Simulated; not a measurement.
Values are calculated unless marked as measured or tabulated.
Exchange energies: the exact (Fock) value of the Kohn-Sham orbitals and density-functional approximations, in hartree. Species: Mn [Ar] 3d5 4s2; Ne3+ [He] 2s2 2p3; Co24+ [He] 2s1. Level of theory: non-relativistic Kohn-Sham, exchange-only LDA, spin-polarised, spherical densities, point nucleus (a radial shooting solver on a logarithmic mesh with Libxc functionals). Every spin shell is full or empty, so the densities are truly spherical. Functionals are evaluated on that one density, not self-consistently.

functional        Mn      Ne3+     Co24+
exact       -50.7652  -10.4362  -19.0824
LDA          -47.522   -9.3788   -16.567
B88          -50.902   -10.416   -19.006
revPBE       -50.787   -10.425   -19.064
PW86         -51.029   -10.481   -19.142
B86b         -50.928   -10.421   -18.989
APBE         -51.150   -10.481   -19.112
TPSS         -50.908   -10.462   -19.147
revTPSS      -50.531   -10.413   -19.122

Time and hardware: 3 timed runs behind this took 0.1 to 0.24 s of wall time each, on one thread of Arm Neoverse N1. The hosts were shared, so the times are rough.
